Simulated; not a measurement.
Reaction (ligand exchange at the Si–N bond): `B[SiH2][SiH](C)N` + HCl → `B[SiH2][SiH](C)Cl` + NH₃

Isolated molecules relaxed with PBE0-D4/def2-TZVP; ΔE leaves out vibrations. CCSD(T)/CBS adds triple-zeta CCSD(T) − MP2 to the extrapolated MP2 energy (def2 sets, frozen cores). This one scheme is used for every species. DFT in def2-TZVPP. Each species was taken in one conformer, which may not be the lowest. Close contacts that the SMILES don't draw, and that count in the energies: Cl···B 2.25 Å in `B[SiH2][SiH](C)Cl`.

| level | ΔE (kJ/mol) | difference from CCSD(T)/CBS |
| --- | --- | --- |
| PBE-D4 | -63.1 | -11.4 |
| PBE0-D4 | -60.7 | -9.0 |
| ωB97M-V | -57.3 | -5.6 |
| PBE | -60.5 | -8.8 |
| r2SCAN | -54.2 | -2.5 |
| PBE0 | -58.6 | -6.9 |
| HF/def2-TZVPP | -18.3 | 33.4 |
| MP2/def2-TZVPP | -57.3 | -5.6 |
| MP2/def2-QZVPP | -59.1 | -7.4 |
| HF/CBS(def2) | -17.2 | 34.5 |
| CCSD(T)/CBS | -51.7 | 0 |

Largest T1 diagnostic among the species: 0.014.

The D4 term adds −4.9 kJ/mol with B3LYP and −2.0 kJ/mol with PBE0; it sums over pairs of atoms, weighted by their polarisabilities, and B3LYP, whose exchange is more repulsive, gets the larger term. In def2-TZVPP, CCSD(T) changes the Hartree–Fock value by −29.7 kJ/mol (the triples alone add −6.1 kJ/mol) and MP2 changes it by −39.0 kJ/mol.

B3LYP here is the variant with VWN-RPA as its local correlation; programs differ in this.

CCSD(T)/CBS has its own doubt, a few kJ/mol and more with outer-core shells, so smaller differences from it don't rank the levels.

Wall-clock times of runs on species here (2 to 15 atoms): B97M-V/def2-TZVPP single point (2 runs), 0.7 to 1.2 s each on 2 threads; CCSD(T)/def2-TZVPP single point (4 runs), 0.25 s to 4.7 min each on 2 to 4 threads. They ran on various AMD EPYC and Arm Neoverse processors (where recorded). Some hosts were shared with other jobs. The program was a development build.
